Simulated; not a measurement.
Ideal-gas functions of `N=C1C(F)[SiH]1F` at 800 K and 1 bar, from a frequency run at PBE0-D4/def2-TZVP.

Molar mass 107.14 g/mol, point group C1 (symmetry number 1), electronic degeneracy 1, moments of inertia 114.835, 237.489, 322.647 u Å². Harmonic wavenumbers (cm⁻¹, unscaled): 153, 166, 181, 255, 305, 560, 632, 651, 697, 771, 832, 878, 949, 1029, 1163, 1238, 1337, 1754, 2275, 3032, 3401.

Use S(trans) = R[1.5 ln M + 2.5 ln T − 1.1517]; rotational temperatures θ = 24.2544 K / I; S(rot) = R[ln(√π/σ · √(T³/θAθBθC)) + 1.5]; for each mode x = 1.438777 ν̃/T, S = R[x/(eˣ − 1) − ln(1 − e⁻ˣ)] and H = RT x/(eˣ − 1); 1 cm⁻¹ = 0.0119627 kJ/mol; R = 8.31446 J/(mol·K).

By hand: the entropy, in J/(mol·K).

Translation 187.7. Rotation: θ = 0.2112, 0.1021, 0.0752 K, giving 127.3. Vibration, mode by mode: 19.07, 18.40, 17.68, 14.87, 13.41, 8.60, 7.68, 7.46, 6.96, 6.23, 5.70, 5.33, 4.81, 4.29, 3.55, 3.19, 2.77, 1.53, 0.72, 0.23, 0.13, in all 152.6. Electronic 0.0. Sum 467.6 J/(mol·K).

By hand: H − E and G − E in kJ/mol, counted from the electronic energy.

Zero-point energy ½ × 22259 × 0.0119627 = 133.1; thermal vibration 62.1; translation, rotation and pV give 4 RT = 26.6. H − E = 221.8 kJ/mol, and G − E = 221.8 − 800 × 467.6/1000 = -152.3 kJ/mol.

Vibration gives 33 % of the entropy. The sum counts one conformer and one mirror image; others add a mixing term.

Wall-clock times of runs on this molecule (9 atoms): PBE0-D4/def2-TZVP relaxation, 19 s; PBE0-D4/def2-TZVP vibrational analysis, 72 s. They ran on 4 threads of Intel Xeon 6975P-C. The hosts were shared, so the times are rough. The program was a development build.
